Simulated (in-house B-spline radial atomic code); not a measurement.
Successive ionisation energies of radium; each step leads to the configuration of the next row (after the last: bare). Dirac energy differences include first-order Breit, QED and recoil terms. NIST's values go from ground level to ground level; the uncertainty of those that are theory runs from under 0.1 % in few-electron ions to several per cent in heavy many-electron ones. Computed with a B-spline radial code for spherical atoms: Dirac-Hartree-Fock, jj configuration that fills j = l - 1/2 first, finite nuclei.

A number in brackets counts the electrons of a j subshell.

```csv
ion,configuration,ionisation energy (eV),tabulated value (eV),tabulated kind,computed minus tabulated (eV),highest orbital,largest mean radius (bohr)
Ra74+,[Ne] 3s2 3p1/2(2),10184.7,10190,tabulated theory,-5,3p1/2,0.14631
Ra75+,[Ne] 3s2 3p1/2(1),10364.4,10360,tabulated theory,4,3p1/2,0.14582
Ra76+,[Ne] 3s2,10719.5,10720,tabulated theory,0,3s1/2,0.14534
Ra77+,[Ne] 3s1,10887.9,10890,tabulated theory,-2,3s1/2,0.14482
Ra78+,[He] 2s2 2p6,22901.1,22900,tabulated theory,1,2p3/2,0.059546
Ra79+,[He] 2s2 2p1/2(2) 2p3/2(3),23317.9,23300,tabulated theory,18,2p3/2,0.059338
Ra80+,[He] 2s2 2p1/2(2) 2p3/2(2),23738.0,23750,tabulated theory,-12,2p3/2,0.059132
Ra81+,[He] 2s2 2p1/2(2) 2p3/2(1),24161.6,24160,tabulated theory,2,2p3/2,0.058926
Ra82+,[He] 2s2 2p1/2(2),27829.1,27830,tabulated theory,-1,2p1/2,0.058721
Ra83+,[He] 2s2 2p1/2(1),28366.0,28370,tabulated theory,-4,2p1/2,0.058469
Ra84+,[He] 2s2,29047.4,29050,tabulated theory,-3,2s1/2,0.058218
Ra85+,[He] 2s1,29478.7,29479.8,tabulated theory,-1,2s1/2,0.057994
Ra86+,1s2,116846.2,116853.5,tabulated theory,-7,1s1/2,0.01449
Ra87+,1s1,118928.3,118929.5,tabulated theory,-1,1s1/2,0.014412
```

(1) Where is the largest jump?

Answers

(1) From Ra85+ to Ra86+, by a factor of 3.96 (29479 to 116850 eV); the highest orbital goes from 2s1/2 to 1s1/2.

Timing: 14 timed runs behind this needed 0.11 to 0.39 s of wall time each (median 0.2 s), on one thread (processor not recorded).
